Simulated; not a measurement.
# Redistribution: C2HCl2F3 + C4H9F → C2HClF4 + C4H9Cl

Species: C2HCl2F3 `FC(F)(F)C(Cl)Cl`, singlet; C4H9F (2-fluorobutane) `CCC(C)F`, singlet; C2HClF4 `FC(Cl)C(F)(F)F`, singlet; C4H9Cl (2-chlorobutane) `CCC(C)Cl`, singlet. The partners trade Cl for F; both sit on C, so the bond types are kept.

Shapes, held fixed at every level: PBE0-D4/def2-TZVP. Flexible molecules stand in one conformer, not always the lowest. Programs: an electronic-structure code. The zero-point and thermal change to 298 K, harmonic and unscaled (PBE0-D4/def2-TZVP), is +0.8 kJ/mol.

```
               level                    kind  ΔH(298 K) (kJ/mol)  less CCSD(T)/CBS estimate
   PBE-D4/def2-TZVPP                     GGA                -8.6                       -1.7
r2SCAN-D4/def2-TZVPP                meta-GGA                -8.9                       -2.0
  wB97X-V/def2-TZVPP  range-separated hybrid                -7.0                       -0.1
      MP2/def2-TZVPP     perturbation theory                -9.2                       -2.3
       CCSD/def2-SVP   coupled cluster or CI                -8.6                       -1.7
     CCSD/def2-TZVPP   coupled cluster or CI                -7.9                       -1.0
CCSD(T)/CBS estimate   coupled cluster or CI                -6.9                        0.0
```

The highest level, CCSD(T)/CBS estimate, gives ΔH(298 K) = -6.9 kJ/mol; the levels span -9.2 to -6.9. The column of differences is taken from that level and isn't an error. No measured value is set beside it here. The CBS estimate extrapolates MP2 from def2-TZVPP and def2-QZVPP and adds CCSD(T) − MP2 in the triple-zeta set, cores frozen.

Cost: 24 of the runs behind this (inputs of 8 to 14 atoms) needed 2.7 s to 5.3 min of wall time each (median 8.3 s), on 4 threads of various Arm Neoverse and Intel Xeon processors (where recorded). For example: PBE-D4/def2-TZVPP single point (4 runs), 2.7 to 3.3 s each; CCSD(T)/def2-TZVPP single point (4 runs), 4 to 5.3 min each. This isn't a like-for-like benchmark. Some hosts were shared with other jobs. The program was a development build.
